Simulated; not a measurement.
All-electron atom: Re II in [Xe] 4f14 5d5 6s1 (the NIST ground configuration). All-electron calculation, scalar-relativistic Kohn-Sham, HCTH/407, spin-polarised, spherical densities, point nucleus; open shells are filled with parallel spins first (spin-orbit coupling, left out, can overturn this in heavy ions). Program: a radial shooting solver on a logarithmic mesh with Libxc functionals.

Unscreened Slater integrals over Kohn-Sham orbitals (eV). They are taken over the spin-up orbitals.

| integral | value |
|---|---|
| F0(6s,6s) | 8.8761 |
| F0(6s,5d) | 10.257 |
| G2(6s,5d) | 2.9071 |
| F0(6s,4f) | 11.652 |
| G3(6s,4f) | 0.35567 |
| F0(6s,5p) | 10.986 |
| G1(6s,5p) | 0.88594 |
| F0(5d,5d) | 13.629 |
| F2(5d,5d) | 6.9847 |
| F4(5d,5d) | 4.5751 |
| F0(5d,4f) | 17.808 |
| F2(5d,4f) | 3.9225 |
| F4(5d,4f) | 1.8062 |
| G1(5d,4f) | 1.4268 |
| G3(5d,4f) | 1.2580 |
| G5(5d,4f) | 0.98386 |
| F0(5d,5p) | 15.953 |
| F2(5d,5p) | 7.6012 |
| G1(5d,5p) | 8.9253 |
| G3(5d,5p) | 5.4848 |
| F0(4f,4f) | 43.238 |
| F2(4f,4f) | 21.010 |
| F4(4f,4f) | 13.278 |
| F6(4f,4f) | 9.5810 |
| F0(4f,5p) | 24.838 |
| F2(4f,5p) | 7.8189 |
| G2(4f,5p) | 3.3330 |
| G4(4f,5p) | 2.7118 |
| F0(5p,5p) | 20.230 |
| F2(5p,5p) | 10.894 |

Derived for the open shells (J is the average intra-shell exchange parameter used in DFT+U). 5d: Racah B = F2/49 - 5 F4/441 = 0.09067 eV, C = 35 F4/441 = 0.3631 eV, C/B = 4.00, F4/F2 = 0.655, J = (F2 + F4)/14 = 0.8257 eV.

Timing: the calculation behind this took 0.36 s of wall time on one thread (processor not recorded).
